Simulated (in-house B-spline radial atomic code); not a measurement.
A calculation on Ac9+: its settings, and results tabulated from the run. Level of theory: Dirac-Kohn-Sham BLYP, spherical fractional occupations, Fermi nucleus of rms radius 5.66974 fm; calculated with a B-spline radial code for spherical atoms.

Command:
```bash
python run_scf.py task.json out
```
Settings (nuclear radius in fm, mass in u):
```
Z                89
configuration    [Xe] 4f14 5d10 6s2
hamiltonian      dirac
method           b88,lyp
spin_polarised   False
nucleus          fermi
rms_radius       5.66974
atomic_mass      227.02775
speed_of_light   137.035999084
```

Output (hartree, bohr):
```
 radial grid: 66 intervals, B-splines of order 8, outer radius 19.7938 bohr

 iter        energy (Eh)    residual
    1      -25740.817875    1.28e+00
    2      -25752.291471    5.04e-01
    3      -25756.174430    1.25e-01
    4      -25756.358331    3.91e-02
    5      -25756.377567    1.40e-02
    6      -25756.380074    1.48e-03
    7      -25756.380113    5.20e-04
    8      -25756.380117    2.63e-06
    9      -25756.380117    2.85e-07

 total energy                    -25756.38012
 kinetic                           30985.0309
 electron-nucleus                 -65635.4594
 Hartree                            9341.9674
 exchange-correlation               -447.9191

 first-order corrections (not in the total)
   Gaunt                            37.2659
   retardation                      -3.9406
   frequency dependence             -0.8412
   self-energy                      29.4461
   Uehling                          -6.9924
   Wichmann-Kroll                    0.3577
   recoil                            0.0359

 orbital      occ     eigenvalue          <r>       <r^2>       <1/r>     <1/r^2>     <1/r^3>       r_max    small
 1s1/2      2.000     -3927.8177     0.014335 0.000287428     115.591     35650.3           -    0.008617  1.18e-01
 2s1/2      2.000      -727.8234    0.0594564  0.00425684     29.0304     5508.13           -     0.05105  2.76e-02
 2p1/2      2.000      -701.8145    0.0483213  0.00295012     29.0046        1756           -     0.03671  2.78e-02
 2p3/2      4.000      -582.3612     0.058142  0.00411936     21.9324     660.088     31341.2     0.04526  2.38e-02
 3s1/2      2.000      -184.5736     0.154647   0.0275216     10.5988     1292.39           -      0.1439  9.42e-03
 3p1/2      2.000      -172.6275     0.145487    0.024789     10.5137     425.082           -      0.1334  9.39e-03
 3p3/2      4.000      -145.3521     0.163221   0.0309656     8.64977     162.267     7672.25      0.1504  8.22e-03
 3d3/2      4.000      -125.9755     0.141028   0.0233406     8.55286     92.1016      1358.6       0.116  8.11e-03
 3d5/2      6.000      -120.3466     0.146311   0.0249935     8.16402     82.1288      1065.1      0.1206  7.81e-03
 4s1/2      2.000       -48.9427     0.337566    0.128774     4.53562     348.462           -      0.3209  3.37e-03
 4p1/2      2.000       -43.5923     0.336448    0.128954     4.42836     113.221           -      0.3171  3.27e-03
 4p3/2      4.000       -36.6005      0.37226    0.157433      3.7859      43.654     1981.81      0.3507  2.82e-03
 4d3/2      4.000       -27.9500     0.370779    0.158526     3.60214     23.6088     326.734      0.3392  2.62e-03
 4d5/2      6.000       -26.6530     0.381718    0.167781     3.46578      21.056     249.576       0.349  2.50e-03
 5s1/2      2.000       -13.6713     0.712696    0.567738     1.98839     86.5745           -      0.6741  1.04e-03
 5p1/2      2.000       -11.6452     0.744374    0.621927     1.87818     26.7402           -      0.6962  9.56e-04
 5p3/2      4.000       -10.0557     0.821933     0.75742      1.6459     10.5138     449.685      0.7678  8.10e-04
 4f5/2      6.000       -15.3161     0.375593    0.166026     3.18336      12.353     59.9697      0.2997  2.16e-03
 4f7/2      8.000       -14.9890     0.381129    0.170815     3.13208     11.9195      56.352      0.3041  2.12e-03
 5d3/2      4.000        -7.0665     0.925626     0.96962      1.4296     4.93192     60.6829      0.8386  6.35e-04
 5d5/2      6.000        -6.8292     0.951756     1.02458     1.38251     4.41581     45.9777      0.8622  6.05e-04
 6s1/2      2.000        -5.1621      1.46797     2.38834    0.912041     21.2341           -       1.401  3.07e-04
```

Cost of the run: 2.1 s on 1 thread of Arm Neoverse V1, with other jobs on the host.

For the Dirac Hamiltonian the kinetic term is c α·p + (β - 1)c².
